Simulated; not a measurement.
C3H9InSe3. Charge 0, multiplicity 1. In: def2 effective core potential. The bonds changed during the relaxation, so this is another structure than the one it started from. Geometry: relaxed with PBE0-D4/def2-TZVP. It is one conformer, not always the lowest.

```xyz
16

C    -1.413   -0.681   -1.386
Se   -2.459    0.641   -0.414
In    0.381    3.011   -1.189
Se   -0.981    1.296    1.251
C    -0.794   -0.364    2.254
Se    1.904    1.052   -2.138
C     2.282    0.081   -0.472
H    -0.485   -0.243   -1.757
H    -1.229   -1.548   -0.755
H    -2.043   -0.976   -2.227
H    -0.167   -0.129    3.114
H    -1.776   -0.695    2.584
H    -0.308   -1.122    1.644
H     1.541   -0.704   -0.327
H     2.276    0.749    0.387
H     3.270   -0.367   -0.569
```

**Question.** What is the dipole moment at r2SCAN/def2-TZVPP? (Estimate.)

**Answer.** Computed: 3.51 D, with components (-1.36, -1.81, 2.69) D in this frame, pointing from negative to positive charge.

**Question.** And with PBE, B3LYP, ωB97M-V? (Best estimate.)

**Answer.** Computed: PBE 3.32 D, B3LYP 3.32 D, ωB97M-V 3.32 D.

**Question.** Give the Mulliken charges with r2SCAN, ωB97M-V, PBE in def2-TZVPP. (An estimate is asked.)

**Answer.** The calculation gave: 
```tsv
atom	r2SCAN	ωB97M-V	PBE
C1	-0.23	-0.42	-0.35
Se2	-0.03	0.00	-0.02
In3	0.29	0.27	0.27
Se4	-0.04	-0.01	-0.03
C5	-0.25	-0.41	-0.35
Se6	-0.39	-0.33	-0.35
C7	-0.23	-0.42	-0.35
H8	0.11	0.16	0.16
H9	0.09	0.14	0.12
H10	0.11	0.16	0.13
H11	0.10	0.15	0.13
H12	0.11	0.17	0.14
H13	0.10	0.14	0.13
H14	0.07	0.12	0.10
H15	0.08	0.12	0.11
H16	0.10	0.16	0.14
```

B3LYP here is the variant with VWN-RPA as its local correlation; programs differ in this.

Wall-clock times of runs on this molecule (16 atoms): PBE0-D4/def2-TZVPP single point, 2.4 s; B97M-V/def2-TZVPP single point, 3.7 s; wB97M-V/def2-TZVPP single point, 5.5 s; PBE0-D4/def2-TZVP relaxation, 41 s; PBE0-D4/def2-TZVP vibrational analysis, 2.5 min. They ran on one NVIDIA H100 GPU, with 4 threads of AMD EPYC 7R13. The hosts and some GPUs were shared, and the program was a development build.
